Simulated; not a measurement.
**Molecular dynamics of BF₃H₂**

The input (input.yaml):

```yaml
crystal:
  periodic: [false, false, false]
  atoms:
    - { symbol: H, position_ang: [0.146356, -0.344407, -1.846051] }
    - { symbol: H, position_ang: [-0.491459, 0.069418, -1.817819] }
    - { symbol: F, position_ang: [1.381817, -0.025214, 0.73593] }
    - { symbol: B, position_ang: [0.085642, 0.068123, 0.91042] }
    - { symbol: F, position_ang: [-0.615661, -1.002564, 1.194204] }
    - { symbol: F, position_ang: [-0.506695, 1.234644, 0.823216] }
basis:
  gaussian: { orbitals: def2-SVP }
hamiltonian:
  xc: pbe0
md:
  timestep: 0.5
  n_steps: 100
  ensemble: nvt_langevin
  temperature: 300.0
  initial_velocities: maxwell_boltzmann
  seed: 179697
  friction: 0.005
```

Run as:

```bash
$ dft run input.yaml --threads 1 --pin off --max-ram 2048MiB --backend cpu --events-out ev --progress --plain --runs-dir out
```

It starts from a relaxed structure.

Output, in part (one step line in 2, the closing report, with atoms numbered from 0):

```
md step     0: t =     0.00 fs  T =   250.0 K  F+E_penalty+E_count = -8848.02698746 eV  E_kin = 0.193890 eV  (21 SCF iters)
md step     2: t =     1.00 fs  T =   222.8 K  F+E_penalty+E_count = -8847.99725604 eV  E_kin = 0.172792 eV  (28 SCF iters)
md step     4: t =     2.00 fs  T =   145.2 K  F+E_penalty+E_count = -8847.96467248 eV  E_kin = 0.112636 eV  (22 SCF iters)
md step     6: t =     3.00 fs  T =   158.9 K  F+E_penalty+E_count = -8847.97873471 eV  E_kin = 0.123261 eV  (21 SCF iters)
md step     8: t =     4.00 fs  T =   188.1 K  F+E_penalty+E_count = -8848.00331548 eV  E_kin = 0.145872 eV  (27 SCF iters)
md step    10: t =     5.00 fs  T =   149.3 K  F+E_penalty+E_count = -8847.96801704 eV  E_kin = 0.115773 eV  (28 SCF iters)
md step    12: t =     6.00 fs  T =   108.2 K  F+E_penalty+E_count = -8847.93118551 eV  E_kin = 0.083946 eV  (21 SCF iters)
md step    14: t =     7.00 fs  T =   146.7 K  F+E_penalty+E_count = -8847.96747923 eV  E_kin = 0.113807 eV  (21 SCF iters)
md step    16: t =     8.00 fs  T =   174.6 K  F+E_penalty+E_count = -8847.97301939 eV  E_kin = 0.135450 eV  (28 SCF iters)
md step    18: t =     9.00 fs  T =   106.4 K  F+E_penalty+E_count = -8847.92327911 eV  E_kin = 0.082531 eV  (21 SCF iters)
md step    20: t =    10.00 fs  T =    72.0 K  F+E_penalty+E_count = -8847.90728353 eV  E_kin = 0.055878 eV  (22 SCF iters)
md step    22: t =    11.00 fs  T =   124.1 K  F+E_penalty+E_count = -8847.94883683 eV  E_kin = 0.096255 eV  (21 SCF iters)
md step    24: t =    12.00 fs  T =   118.8 K  F+E_penalty+E_count = -8847.96055024 eV  E_kin = 0.092112 eV  (28 SCF iters)
md step    26: t =    13.00 fs  T =    78.1 K  F+E_penalty+E_count = -8847.91960358 eV  E_kin = 0.060535 eV  (21 SCF iters)
md step    28: t =    14.00 fs  T =    97.2 K  F+E_penalty+E_count = -8847.93525310 eV  E_kin = 0.075388 eV  (22 SCF iters)
md step    30: t =    15.00 fs  T =   146.3 K  F+E_penalty+E_count = -8847.97049105 eV  E_kin = 0.113497 eV  (28 SCF iters)
md step    32: t =    16.00 fs  T =   126.6 K  F+E_penalty+E_count = -8847.95002873 eV  E_kin = 0.098181 eV  (28 SCF iters)
md step    34: t =    17.00 fs  T =    89.8 K  F+E_penalty+E_count = -8847.92744581 eV  E_kin = 0.069627 eV  (22 SCF iters)
md step    36: t =    18.00 fs  T =   126.4 K  F+E_penalty+E_count = -8847.95158264 eV  E_kin = 0.098067 eV  (23 SCF iters)
md step    38: t =    19.00 fs  T =   159.6 K  F+E_penalty+E_count = -8847.97689485 eV  E_kin = 0.123783 eV  (28 SCF iters)
md step    40: t =    20.00 fs  T =   110.1 K  F+E_penalty+E_count = -8847.93759378 eV  E_kin = 0.085405 eV  (28 SCF iters)
md step    42: t =    21.00 fs  T =    77.9 K  F+E_penalty+E_count = -8847.91151508 eV  E_kin = 0.060454 eV  (22 SCF iters)
md step    44: t =    22.00 fs  T =   127.9 K  F+E_penalty+E_count = -8847.95134679 eV  E_kin = 0.099184 eV  (28 SCF iters)
md step    46: t =    23.00 fs  T =   135.2 K  F+E_penalty+E_count = -8847.94183306 eV  E_kin = 0.104841 eV  (28 SCF iters)
md step    48: t =    24.00 fs  T =    69.1 K  F+E_penalty+E_count = -8847.89190877 eV  E_kin = 0.053602 eV  (21 SCF iters)
md step    50: t =    25.00 fs  T =    80.7 K  F+E_penalty+E_count = -8847.89416660 eV  E_kin = 0.062554 eV  (23 SCF iters)
md step    52: t =    26.00 fs  T =   152.8 K  F+E_penalty+E_count = -8847.94215956 eV  E_kin = 0.118510 eV  (21 SCF iters)
md step    54: t =    27.00 fs  T =   173.7 K  F+E_penalty+E_count = -8847.95176166 eV  E_kin = 0.134734 eV  (28 SCF iters)
md step    56: t =    28.00 fs  T =   125.6 K  F+E_penalty+E_count = -8847.91938156 eV  E_kin = 0.097401 eV  (21 SCF iters)
md step    58: t =    29.00 fs  T =   169.1 K  F+E_penalty+E_count = -8847.95177153 eV  E_kin = 0.131116 eV  (22 SCF iters)
md step    60: t =    30.00 fs  T =   208.2 K  F+E_penalty+E_count = -8847.98060191 eV  E_kin = 0.161452 eV  (28 SCF iters)
md step    62: t =    31.00 fs  T =   168.5 K  F+E_penalty+E_count = -8847.95034952 eV  E_kin = 0.130707 eV  (21 SCF iters)
md step    64: t =    32.00 fs  T =   162.4 K  F+E_penalty+E_count = -8847.93568328 eV  E_kin = 0.125983 eV  (22 SCF iters)
md step    66: t =    33.00 fs  T =   218.4 K  F+E_penalty+E_count = -8847.97760425 eV  E_kin = 0.169407 eV  (21 SCF iters)
md step    68: t =    34.00 fs  T =   252.2 K  F+E_penalty+E_count = -8848.00420791 eV  E_kin = 0.195633 eV  (27 SCF iters)
md step    70: t =    35.00 fs  T =   204.3 K  F+E_penalty+E_count = -8847.95836148 eV  E_kin = 0.158439 eV  (28 SCF iters)
md step    72: t =    36.00 fs  T =   206.2 K  F+E_penalty+E_count = -8847.95189082 eV  E_kin = 0.159955 eV  (22 SCF iters)
md step    74: t =    37.00 fs  T =   289.3 K  F+E_penalty+E_count = -8848.00805136 eV  E_kin = 0.224358 eV  (22 SCF iters)
md step    76: t =    38.00 fs  T =   249.3 K  F+E_penalty+E_count = -8847.98489449 eV  E_kin = 0.193318 eV  (28 SCF iters)
md step    78: t =    39.00 fs  T =   163.9 K  F+E_penalty+E_count = -8847.92917916 eV  E_kin = 0.127124 eV  (22 SCF iters)
md step    80: t =    40.00 fs  T =   167.1 K  F+E_penalty+E_count = -8847.93552588 eV  E_kin = 0.129576 eV  (22 SCF iters)
md step    82: t =    41.00 fs  T =   229.7 K  F+E_penalty+E_count = -8847.98376442 eV  E_kin = 0.178158 eV  (28 SCF iters)
md step    84: t =    42.00 fs  T =   217.8 K  F+E_penalty+E_count = -8847.96682976 eV  E_kin = 0.168934 eV  (28 SCF iters)
md step    86: t =    43.00 fs  T =   133.9 K  F+E_penalty+E_count = -8847.91302971 eV  E_kin = 0.103857 eV  (21 SCF iters)
md step    88: t =    44.00 fs  T =   183.3 K  F+E_penalty+E_count = -8847.94452423 eV  E_kin = 0.142167 eV  (21 SCF iters)
md step    90: t =    45.00 fs  T =   198.6 K  F+E_penalty+E_count = -8847.95876730 eV  E_kin = 0.153992 eV  (28 SCF iters)
md step    92: t =    46.00 fs  T =   124.2 K  F+E_penalty+E_count = -8847.90241201 eV  E_kin = 0.096291 eV  (23 SCF iters)
md step    94: t =    47.00 fs  T =    78.2 K  F+E_penalty+E_count = -8847.87122064 eV  E_kin = 0.060627 eV  (21 SCF iters)
md step    96: t =    48.00 fs  T =   144.5 K  F+E_penalty+E_count = -8847.91095736 eV  E_kin = 0.112048 eV  (21 SCF iters)
md step    98: t =    49.00 fs  T =   198.3 K  F+E_penalty+E_count = -8847.95206389 eV  E_kin = 0.153763 eV  (28 SCF iters)
md step   100: t =    50.00 fs  T =   143.6 K  F+E_penalty+E_count = -8847.90133605 eV  E_kin = 0.111353 eV  (22 SCF iters)
Total energy: -8847.90135673 eV, -325.1543775369 hartree
Atom 0 at    -0.485426    -0.005694    -2.210722 Å, force    -0.496906    -1.955573    -0.798092 eV/Å
Atom 1 at    -0.321029     0.630836    -1.945114 Å, force     0.494124     1.956324     0.816135 eV/Å
Atom 2 at     1.327039    -0.028060     0.701481 Å, force     1.087793    -0.668199    -0.075784 eV/Å
Atom 3 at     0.058331     0.070144     0.942389 Å, force     0.392330    -0.095666    -0.220166 eV/Å
Atom 4 at    -0.669069    -0.975015     1.203462 Å, force    -0.332040    -0.275048     0.140577 eV/Å
Atom 5 at    -0.414033     1.267918     0.881432 Å, force    -1.145300     1.038162     0.137330 eV/Å
Dipole moment:    -0.030646    -0.014644    -0.002373 e Å
```

The run went to its last step. The mean temperature of the second half is 40 % below the set value. A run of 0.05 ps of so small a system gives no equilibrium averages.

The same pairs are bonded in the first frame and the last. Pairs count as bonded within 1.25 times the sum of covalent radii (0.12 Å more for H–H).

Last frame:

```xyz
6
Properties=species:S:1:pos:R:3
H -0.485 -0.006 -2.211
H -0.321 0.631 -1.945
F 1.327 -0.028 0.702
B 0.058 0.070 0.942
F -0.669 -0.975 1.204
F -0.414 1.268 0.881
```

Time of the run: 3.1 min on 1 thread of Intel(R) Xeon(R) Platinum 8259CL CPU @ 2.50GHz (Skylake/Cascade Lake), on a shared host, peak memory 0.13 GiB.
